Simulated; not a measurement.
Pulling on the Al1–H2 bond in AlH5O (SMILES O.[AlH3]) (multiplicity 1 held, fragments rigid). Energies count from the point at 1.590 Å.
Geometry at that point (charge 0, multiplicity 1):
```xyz
7

Al    -0.69795     0.35568    -0.10877
H     -0.93568     0.85943     1.38026
H     -0.19695     1.43628    -1.17086
H     -1.50817    -0.89128    -0.67101
O      1.06451    -0.61188     0.22513
H      1.76119    -0.07063     0.61838
H      1.43683    -1.06252    -0.54379
```

Active spaces are followed from a long bond inwards.

Correlated levels freeze the cores.

Run with an electronic-structure code (Gaussian basis) for Hartree–Fock, density functionals and correlated methods.

**Question.** What is the computed energy at R = 5.087 Å (FIC-MRCISD on CASSCF(2,2)/cc-pV(D+d)Z)?

**Answer.** 364 kJ/mol

**Question.** Estimate the energy at R = 5.087 Å that FIC-MRCISD+Q on CASSCF(2,2)/cc-pV(D+d)Z returns for this input.

**Answer.** 369 kJ/mol

The program is a first-principles code.
